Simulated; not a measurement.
Ionisation ladder of osmium, from Os I to Os XXII. Each ion is in the ground configuration listed by NIST, and IE = E(next ion) - E(this ion). Method: scalar-relativistic Kohn-Sham, BLYP, spin-polarised, spherical densities, finite nucleus; open shells are filled with parallel spins first (spin-orbit coupling, left out, can overturn this in heavy ions); Fermi nuclear charge, rms radius 5.4126 fm; computed with a radial shooting solver on a logarithmic mesh with Libxc functionals.

[
 {"species": "Os I", "configuration": "[Xe] 4f14 5d6 6s2", "IE, Delta-SCF (eV)": "8.661", "-e(HOMO) (eV)": "4.812", "HOMO": "5d down", "IE, NIST (eV)": "8.438", "kind": "exp.", "error (eV)": "+0.223"},
 {"species": "Os II", "configuration": "[Xe] 4f14 5d6 6s1", "IE, Delta-SCF (eV)": "17.546", "-e(HOMO) (eV)": "12.406", "HOMO": "5d down", "IE, NIST (eV)": "17", "kind": "semi-emp.", "error (eV)": "+0.546"},
 {"species": "Os III", "configuration": "[Xe] 4f14 5d6", "IE, Delta-SCF (eV)": "27.019", "-e(HOMO) (eV)": "21.371", "HOMO": "5d down", "IE, NIST (eV)": "25", "kind": "theory", "error (eV)": "+2.019"},
 {"species": "Os IV", "configuration": "[Xe] 4f14 5d5", "IE, Delta-SCF (eV)": "42.585", "-e(HOMO) (eV)": "36.105", "HOMO": "5d up", "IE, NIST (eV)": "41", "kind": "theory", "error (eV)": "+1.585"},
 {"species": "Os V", "configuration": "[Xe] 4f14 5d4", "IE, Delta-SCF (eV)": "56.156", "-e(HOMO) (eV)": "49.241", "HOMO": "5d up", "IE, NIST (eV)": "55", "kind": "theory", "error (eV)": "+1.156"},
 {"species": "Os VI", "configuration": "[Xe] 4f14 5d3", "IE, Delta-SCF (eV)": "70.517", "-e(HOMO) (eV)": "63.234", "HOMO": "5d up", "IE, NIST (eV)": "70", "kind": "theory", "error (eV)": "+0.417"},
 {"species": "Os VII", "configuration": "[Xe] 4f14 5d2", "IE, Delta-SCF (eV)": "85.550", "-e(HOMO) (eV)": "77.956", "HOMO": "5d up", "IE, NIST (eV)": "85", "kind": "theory", "error (eV)": "+0.450"},
 {"species": "Os VIII", "configuration": "[Xe] 4f14 5d1", "IE, Delta-SCF (eV)": "101.14", "-e(HOMO) (eV)": "93.294", "HOMO": "5d up", "IE, NIST (eV)": "102.0", "kind": "semi-emp.", "error (eV)": "-0.9"},
 {"species": "Os IX", "configuration": "[Xe] 4f14", "IE, Delta-SCF (eV)": "171.70", "-e(HOMO) (eV)": "162.11", "HOMO": "5p", "IE, NIST (eV)": "168.7", "kind": "semi-emp.", "error (eV)": "+3.0"},
 {"species": "Os X", "configuration": "[Kr] 4d10 4f14 5s2 5p5", "IE, Delta-SCF (eV)": "191.30", "-e(HOMO) (eV)": "181.57", "HOMO": "5p down", "IE, NIST (eV)": "190", "kind": "theory", "error (eV)": "+1.3"},
 {"species": "Os XI", "configuration": "[Kr] 4d10 4f14 5s2 5p4", "IE, Delta-SCF (eV)": "211.18", "-e(HOMO) (eV)": "201.31", "HOMO": "5p down", "IE, NIST (eV)": "213", "kind": "theory", "error (eV)": "-1.8"},
 {"species": "Os XII", "configuration": "[Kr] 4d10 4f14 5s2 5p3", "IE, Delta-SCF (eV)": "235.93", "-e(HOMO) (eV)": "225.63", "HOMO": "5p up", "IE, NIST (eV)": "235", "kind": "theory", "error (eV)": "+0.9"},
 {"species": "Os XIII", "configuration": "[Kr] 4d10 4f14 5s2 5p2", "IE, Delta-SCF (eV)": "281.67", "-e(HOMO) (eV)": "246.56", "HOMO": "5p up", "IE, NIST (eV)": "269", "kind": "theory", "error (eV)": "+12.7"},
 {"species": "Os XIV", "configuration": "[Kr] 4d10 4f13 5s2 5p2", "IE, Delta-SCF (eV)": "253.43", "-e(HOMO) (eV)": "272.21", "HOMO": "5p up", "IE, NIST (eV)": "298", "kind": "theory", "error (eV)": "-44.6"},
 {"species": "Os XV", "configuration": "[Kr] 4d10 4f14 5s2", "IE, Delta-SCF (eV)": "334.01", "-e(HOMO) (eV)": "315.88", "HOMO": "4f", "IE, NIST (eV)": "322", "kind": "theory", "error (eV)": "+12.0"},
 {"species": "Os XVI", "configuration": "[Kr] 4d10 4f13 5s2", "IE, Delta-SCF (eV)": "371.23", "-e(HOMO) (eV)": "352.42", "HOMO": "4f down", "IE, NIST (eV)": "367", "kind": "theory", "error (eV)": "+4.2"},
 {"species": "Os XVII", "configuration": "[Kr] 4d10 4f12 5s2", "IE, Delta-SCF (eV)": "405.91", "-e(HOMO) (eV)": "390.31", "HOMO": "4f down", "IE, NIST (eV)": "410", "kind": "theory", "error (eV)": "-4.1"},
 {"species": "Os XVIII", "configuration": "[Kr] 4d10 4f12 5s1", "IE, Delta-SCF (eV)": "433.80", "-e(HOMO) (eV)": "419.37", "HOMO": "4f down", "IE, NIST (eV)": "436", "kind": "theory", "error (eV)": "-2.2"},
 {"species": "Os XIX", "configuration": "[Kr] 4d10 4f12", "IE, Delta-SCF (eV)": "469.70", "-e(HOMO) (eV)": "449.57", "HOMO": "4f down", "IE, NIST (eV)": "470", "kind": "theory", "error (eV)": "-0.3"},
 {"species": "Os XX", "configuration": "[Kr] 4d10 4f11", "IE, Delta-SCF (eV)": "510.86", "-e(HOMO) (eV)": "490.12", "HOMO": "4f down", "IE, NIST (eV)": "520", "kind": "theory", "error (eV)": "-9.1"},
 {"species": "Os XXI", "configuration": "[Kr] 4d10 4f10", "IE, Delta-SCF (eV)": "553.20", "-e(HOMO) (eV)": "531.89", "HOMO": "4f down", "IE, NIST (eV)": "570", "kind": "theory", "error (eV)": "-16.8"},
 {"species": "Os XXII", "configuration": "[Kr] 4d10 4f9", "IE, Delta-SCF (eV)": "596.69", "-e(HOMO) (eV)": "574.83", "HOMO": "4f down", "IE, NIST (eV)": "620", "kind": "theory", "error (eV)": "-23.3"}
]

Reference values: NIST Atomic Spectra Database (exp. = measured, semi-emp. = semi-empirical, theory = theoretical value adopted there). Errors are taken from the NIST values before rounding. The ionisation energy per charge of the ion left behind rises most, in proportion, at Os IX ([Xe] 4f14), from 12.643 to 19.078 eV. Against the entries that are not theoretical the mean signed error is +1.7 % and the largest +3.2 %. Open shells are spherical and high-spin; term and fine-structure splittings are not resolved. Spin-orbit splitting is averaged out at the scalar-relativistic level. Where the value falls from one ion to the next, the NIST configurations are not the lowest of this model.

Run times: 23 timed runs behind this took 0.22 to 0.34 s of wall time each (median 0.27 s), on one thread (processor not recorded).
